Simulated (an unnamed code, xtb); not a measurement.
# C5H2FNO2: which of two isomers lies lower

Structure a is `N#CC1=C(F)OC(=O)C1`, a singlet and structure b is `N#C[C@@H]1C=C(F)C(=O)O1`, a singlet. Both are isolated molecules in the gas phase, relaxed with r2SCAN-D4/def2-SVP.

a (Å):

```yaml
atoms:
  - { symbol: C, position_ang: [-2.5142, -1.2415, -0.3480] }
  - { symbol: C, position_ang: [-1.9168, -0.0381, 0.0753] }
  - { symbol: C, position_ang: [-2.3282, 1.2200, -0.2074] }
  - { symbol: C, position_ang: [-0.5318, 1.6143, 1.0523] }
  - { symbol: C, position_ang: [-0.6882, 0.1104, 0.9362] }
  - { symbol: F, position_ang: [-3.3411, 1.6144, -0.9150] }
  - { symbol: N, position_ang: [-2.9875, -2.2544, -0.6835] }
  - { symbol: O, position_ang: [-1.5898, 2.2120, 0.3139] }
  - { symbol: O, position_ang: [0.2702, 2.2792, 1.6167] }
  - { symbol: H, position_ang: [-0.7902, -0.3248, 1.9456] }
  - { symbol: H, position_ang: [0.2271, -0.3186, 0.4928] }
```

b (Å):

```xyz
11

C    -2.7109    0.0606   -1.2148
C    -1.4196    0.1249   -0.5173
C    -1.4675   -0.4956    0.8566
C    -1.1168    0.4662    1.7152
C    -0.8329    1.7429    1.0049
F    -1.0055    0.4131    3.0204
N    -3.7282   -0.0196   -1.7694
O    -0.4911    2.7995    1.4409
O    -1.0305    1.4877   -0.3314
H    -0.6594   -0.3621   -1.1588
H    -1.7457   -1.5310    1.0526
```

Quicker runs give these differences E(b) − E(a): GFN2-xTB +52.8 kJ/mol; HF/STO-3G +67.9 kJ/mol (at GFN2-xTB geometries); r2SCAN-D4/def2-SVP//GFN2-xTB +53.9 kJ/mol.

Estimate E(b) − E(a) at the level CCSD(T)/def2-SVP + ΔMP2/def2-TZVPP.

Calculated at CCSD(T)/def2-SVP + ΔMP2/def2-TZVPP: E(b) − E(a) = +33.4 kJ/mol, so structure a lies lower.

The same difference at several levels:

| level | geometry | E(b) − E(a) (kJ/mol) | departure from the last row (kJ/mol) | job, with rough time for the two |
| --- | --- | --- | --- | --- |
| GFN2-xTB | GFN2-xTB | +52.8 | +19.5 | optimisation |
| HF/STO-3G | GFN2-xTB | +67.9 | +34.6 | single point, 0.36 s |
| r2SCAN-D4/def2-SVP//GFN2-xTB | GFN2-xTB | +53.9 | +20.5 | single point, 3.4 s |
| r2SCAN-D4/def2-SVP | r2SCAN-D4/def2-SVP | +54.2 | +20.9 | optimisation, 34 s |
| HF/def2-SVP | r2SCAN-D4/def2-SVP | +40.0 | +6.7 | part of the CCSD(T) run |
| MP2/def2-SVP | r2SCAN-D4/def2-SVP | +48.0 | +14.6 | part of the CCSD(T) run |
| CCSD(T)/def2-SVP | r2SCAN-D4/def2-SVP | +41.8 | +8.5 | single point |
| CCSD(T)/def2-SVP + ΔMP2/def2-TZVPP | r2SCAN-D4/def2-SVP | +33.4 |  | single point, 83 s |

As drawn, both hold the same kinds of bond in the same numbers.

The levels shown agree on the order. The largest departure from CCSD(T)/def2-SVP + ΔMP2/def2-TZVPP is that of HF/STO-3G, 34.6 kJ/mol. The last row adds to CCSD(T) the change of the MP2 difference between the two basis sets, here −8.5 kJ/mol.

With thermal terms from frequencies at re-optimised GFN2-xTB minima (ideal gas, soft modes damped towards free rotors, one conformer each, 298.15 K, 1 atm): on the last row, ΔE + ΔZPE = +32.9, ΔH = +32.8, ΔG = +32.6 kJ/mol.

The correlated steps freeze 9 core orbitals. Mirror images aren't counted in ΔG. Codes used: unnamed code, xtb 6.7.1; the last row on 4 threads of Arm Neoverse V2 on a shared host.
